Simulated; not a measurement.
A made-up structure of C₂H₅NSi, singlet:

```
9
angstrom
C -0.2759 1.4271 -1.0389
Si -1.3659 0.3079 0.0893
C -0.1857 -0.7936 0.6601
N 0.5072 -1.7230 1.2140
H -0.6786 1.3791 -2.0544
H -0.3883 2.4613 -0.7022
H 0.7832 1.1772 -1.0666
H -2.6155 0.2902 0.7635
H 0.9600 -1.6038 2.1145
```

It is relaxed with PBE-D4/def2-SVP and then PBE0-D4/def2-TZVP. Atoms count as bonded within 1.22 times the sum of their covalent radii (H–H: 0.88 Å). The end point is not checked to be a true minimum.

Question: Does its bonding change? (Judge from chemistry; the calculation decides.)

Answer: By the calculation: No: no bond forms or breaks.

Where it ends: The first stage lowers the energy by 0.85 eV in 11 steps. It ends as C₂H₅NSi (C[SiH]=C=N):
C1  (-0.348, 1.428, -1.073)
Si2  (-1.274, -0.031, -0.309)
C3  (-0.193, -0.833, 0.869)
N4  (0.465, -1.690, 1.401)
H5  (-0.898, 1.785, -1.946)
H6  (-0.225, 2.260, -0.377)
H7  (0.637, 1.104, -1.415)
H8  (-2.398, 0.416, 0.565)
H9  (0.976, -1.517, 2.264)
(Å)

For scale, one of the runs: PBE0-D4/def2-TZVP relaxation, 160 basis functions, launched by `dft run in.yaml --threads 2 --pin off --events-out ev --progress --plain --max-ram 4352MiB`. Hardware: 2 CPU threads of an Intel Xeon Platinum 8488C, shared host. Wall time about 28 s.
